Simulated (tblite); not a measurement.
Calculated harmonic vibrations of the isolated species, GFN2-xTB (tblite), most abundant isotopes, no scaling. Errors from tens to a few hundred cm⁻¹ against measured bands are possible. Modes of hydrogen on silicon can be 10 to 20 % off. One conformer each. Open shells enter through the occupations alone, without spin polarisation, and single modes of such species can be off by tens of per cent. Thermal functions are those of the rigid rotor and harmonic oscillator, without mixing of conformers.

**Question.** Order these by their ideal-gas entropy at 500 K and 1 bar, highest first (cal/(mol K)).
A. `C=C=C[C@@H](C)F`
B. `C[C@@]([SiH3])(Cl)Cc1cccs1`
C. `C[C@H]1C=CCC(B(O)O)=C1`
D. `Nc1cccnc1[SiH2]S[SiH3]`
E. `[CH2][CH+]S(C)(=O)=O` [radical]

**Answer.** D (145.5), B (139.2), C (128.3), E (106.9), A (100.1).

```csv
SMILES,atoms,mass (u),symmetry number,modes under 300 cm⁻¹,ZPE (kcal/mol),S translation (cal/(mol K)),S rotation,S vibration,S spin,S,Cp
Nc1cccnc1[SiH2]S[SiH3],20,186.01,1,8,84.6,44.2,32.6,68.8,0.0,145.5,69.3
C[C@@]([SiH3])(Cl)Cc1cccs1,21,190.00,1,10,96.1,44.2,32.6,62.4,0.0,139.2,68.3
C[C@H]1C=CCC(B(O)O)=C1,21,138.09,1,7,106.5,43.3,31.4,53.7,0.0,128.3,63.2
[CH2][CH+]S(C)(=O)=O,12,106.01,1,6,51.8,42.5,28.5,34.5,1.4,106.9,40.2
C=C=C[C@@H](C)F,13,86.05,1,4,64.0,41.9,28.5,29.8,0.0,100.1,38.6
```

Entropies and Cp are for 500 K and 1 bar.

Timing: 5 timed runs behind this (GFN2-xTB harmonic vibrations; inputs of 12 to 21 atoms) took 0.41 to 2.4 s of wall time each (median 0.71 s), on one thread of Arm Neoverse N1 or Arm Neoverse V2. The hosts were shared with other jobs, which can slow a run.
